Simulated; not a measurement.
Calculated with an electronic-structure code (gas phase, PBE0-D4/def2-TZVP geometries, no zero-point term in ΔE). CCSD(T)/CBS adds triple-zeta CCSD(T) − MP2 to the extrapolated MP2 energy (def2 sets, frozen cores). DFT in def2-TZVPP. Each species was taken in one conformer, which may not be the lowest.

Reaction (substitution at a C–C bond): `CCOB(F)F` + `NC(=O)[SiH2]Cl` → `CNC(=O)[SiH2]Cl` + `COB(F)F`

`CCOB(F)F`:

Cartesian coordinates in Å:
```
C 0.935 -0.456 0.990
C 0.545 0.585 -0.030
O -0.142 -0.011 -1.128
B -1.477 -0.097 -1.164
F -2.257 0.388 -0.202
F -2.063 -0.681 -2.193
H 1.515 0.005 1.793
H 1.542 -1.238 0.530
H 0.050 -0.919 1.433
H 1.430 1.064 -0.454
H -0.078 1.361 0.423
```

`NC(=O)[SiH2]Cl`:

```xyz
9

N    -0.904   -1.203    0.413
C    -0.768   -0.040   -0.250
O    -1.656    0.493   -0.892
Si    0.892    0.901   -0.232
Cl    2.309   -0.108    0.887
H    -1.789   -1.686    0.392
H    -0.136   -1.597    0.927
H     1.382    1.012   -1.622
H     0.671    2.229    0.377
```

`CNC(=O)[SiH2]Cl`:

Cartesian coordinates in Å:
```
C -0.321 -1.913 0.733
N -0.399 -0.513 0.393
C 0.524 0.112 -0.360
O 1.515 -0.421 -0.836
Si 0.343 1.964 -0.761
Cl -1.371 2.742 0.100
H -1.190 -2.457 0.355
H 0.579 -2.316 0.272
H -0.260 -2.051 1.815
H -1.174 0.037 0.728
H 1.510 2.687 -0.212
H 0.244 2.127 -2.226
```

`COB(F)F`:

```xyz
8

C    -0.255   -0.054    1.060
O    -0.596    0.345   -0.256
B     0.201    0.125   -1.308
F    -0.186    0.526   -2.505
F     1.378   -0.484   -1.209
H    -0.235    0.831    1.697
H    -1.023   -0.737    1.426
H     0.717   -0.549    1.095
```

Task: Is it downhill or uphill in electronic energy at CCSD(T)/CBS, and by how much? (An estimate is asked.)

Result: The calculation gave: Uphill: ΔE = +32.5 kJ/mol.

Task: What do these levels give: PBE0-D4, ωB97M-V, HF/def2-TZVPP, CCSD(T)/def2-TZVPP, HF/def2-QZVPP, CCSD/CBS(def2)? (Best estimate.)

Result: the program gave: PBE0-D4 31.1, ωB97M-V 34.1, HF/def2-TZVPP 33.8, CCSD(T)/def2-TZVPP 31.9, HF/def2-QZVPP 33.6, CCSD/CBS(def2) 33.7 kJ/mol.

Largest T1 diagnostic among the species: 0.015.

Wall times of runs on species here (8 to 12 atoms): PBE0-D4/def2-TZVPP single point (4 runs), 2.6 to 4.5 s each on 2 to 4 threads, plus one NVIDIA H100 GPU for one of the runs; B97M-V/def2-TZVPP single point (2 runs), 10 to 15 s each on 2 to 4 threads; PBE0-D4/def2-TZVP relaxation (4 runs), 12 to 57 s each on 2 to 4 threads, plus one NVIDIA H100 GPU for one of the runs; PBE0-D4/def2-TZVP vibrational analysis (2 runs), 1.9 to 4.2 min each on 2 to 4 threads. They ran on various AMD EPYC and Arm Neoverse processors (where recorded). Some hosts and some GPUs were shared, and the program was a development build.
